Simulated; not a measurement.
The numbers below are computed, except where a source is named.
All-electron atom: Be2+ in [He] (the NIST ground configuration).

Level of theory: scalar-relativistic Kohn-Sham, PBE, spin-polarised, spherical densities, finite nucleus; Fermi nuclear charge, rms radius 2.519 fm (a radial shooting solver on a logarithmic mesh with Libxc functionals).

Energy parts (Ry):
total: -27.24464
kinetic: 27.16754
electron-nucleus: -58.92315
Hartree: 9.06103
exchange-correlation: -4.55006

Orbitals (lengths in bohr, moments of r in powers of bohr; <r^-3> diverges for s and p1/2):
orbital,occ.,eigenvalue (Ry),<r^-3>,<1/r>
1s,2,-9.72260,-,3.683

The highest occupied level is 1s at -132.28 eV. The density falls to 0.001 e/bohr^3 at r = 1.47 bohr. Summed over all electrons, <r^2> = 0.4740 bohr^2, which gives a Langevin (diamagnetic) susceptibility term of -0.375 x 10^-6 cm^3/mol. The electron density at the nucleus is 34.98 e/bohr^3 (large components only).

The run behind this took 0.06 s of wall time on one thread (processor not recorded).
